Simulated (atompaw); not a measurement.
Plane-wave convergence, PAW (atompaw) potential for Au

Au, PAW, made with atompaw 4.2.0.5 (PBE, scalar-relativistic). Core [Kr] 4d10 4f14, reference 5s2 5p6 5d10 6s1 6p0. Waves: 5s (bound): rc 1.35 bohr; 6s (bound): rc 2.55 bohr; 5p (bound): rc 1.30 bohr; 6p (bound, empty): rc 1.70 bohr; 5d (bound): rc 2.55 bohr; 5d channel at 0.95 Ry: rc 2.55 bohr. Local part: troulliermartins scheme with l = 3 at 0 Ry, radius 2.45 bohr. Core correction: smooth core density matched at 1.80 bohr. Augmentation charge: besselshape compensation charge, radius 2.45 bohr; PAW radius 2.55 bohr; waves and projectors: custom polynom2 7 10 vanderbiltortho.

The pseudo-atom Hamiltonian at the reference potential is diagonalised in spherical Bessel functions j_l(qr) that vanish at 20 bohr, with q² up to the cutoff. All-electron valence levels (Ry): 5s -7.9650, 6s -0.4235, 5p -4.3939, 6p -0.0566, 5d -0.5055.

Question: How do the lowest levels (Ry) of each channel move with the cutoff, and are there ghosts?

Answer:

```csv
cutoff (Ry),s #1,s #2,p #1,p #2,d #1,f #1,f #2,Σ f·Δε (mRy)
8,-6.6658,-0.4227,-1.7695,-0.0081,-0.4516,0.1145,0.2429,18883.8
15,-7.8997,-0.4233,-4.0924,-0.0537,-0.4941,0.1145,0.2429,2053.0
25,-7.9634,-0.4235,-4.3847,-0.0565,-0.5017,0.1145,0.2429,95.6
35,-7.9641,-0.4235,-4.3878,-0.0565,-0.5044,0.1145,0.2429,48.6
50,-7.9644,-0.4235,-4.3906,-0.0565,-0.5051,0.1145,0.2429,23.6
70,-7.9646,-0.4235,-4.3911,-0.0565,-0.5053,0.1145,0.2429,18.0
100,-7.9647,-0.4235,-4.3918,-0.0565,-0.5054,0.1145,0.2429,13.2
140,-7.9648,-0.4235,-4.3921,-0.0565,-0.5054,0.1145,0.2429,10.7
180,-7.9649,-0.4235,-4.3928,-0.0565,-0.5055,0.1145,0.2429,6.3
260,-7.9649,-0.4235,-4.3935,-0.0565,-0.5055,0.1145,0.2429,2.0
400,-7.9650,-0.4235,-4.3938,-0.0565,-0.5055,0.1145,0.2429,0.0
```

Result: no extra level below or beside the all-electron valence levels (s, p, d, f tested); 10 mRy is reached at 160 Ry and 1 mRy at 300 Ry.

The atompaw run behind this needed 13 s of wall time on one thread (processor not recorded).
